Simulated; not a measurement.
The numbers below are computed, except where a source is named.
All-electron atom: the thorium ion Th4+ in [Rn] (the NIST ground configuration).

Code: a radial shooting solver on a logarithmic mesh with Libxc functionals. Model: scalar-relativistic Kohn-Sham, BLYP, spin-polarised, spherical densities, finite nucleus; Fermi nuclear charge, rms radius 5.7848 fm.

Energy parts (hartree):
part                       energy
total                 -26432.3034
kinetic                30776.9919
electron-nucleus      -66521.2900
Hartree                 9765.4811
exchange-correlation    -453.4864

Orbitals (lengths in bohr, moments of r in powers of bohr; <r^-3> diverges for s and p1/2):
orbital	occ.	eigenvalue (hartree)	<r^-3>
1s	2	-4040.690	-
2s	2	-750.3904	-
2p	6	-628.6523	43290
3s	2	-188.9959	-
3p	6	-154.9853	10410
3d	10	-124.3601	1180
4s	2	-48.42006	-
4p	6	-37.29318	2702
4d	10	-25.71921	277.6
4f	14	-13.32670	61.18
5s	2	-11.61166	-
5p	6	-8.21560	619.9
5d	10	-4.54943	51.15
6s	2	-2.87161	-
6p	6	-2.01476	111.6

The highest occupied level is 6p at -54.825 eV. Summed over all electrons, <r^2> = 47.55 bohr^2, which gives a Langevin (diamagnetic) susceptibility term of -37.7 x 10^-6 cm^3/mol. The density falls to 0.001 e/bohr^3 at r = 3.51 bohr.

Timing: the run behind this took 0.32 s (wall time) on one thread (processor not recorded).
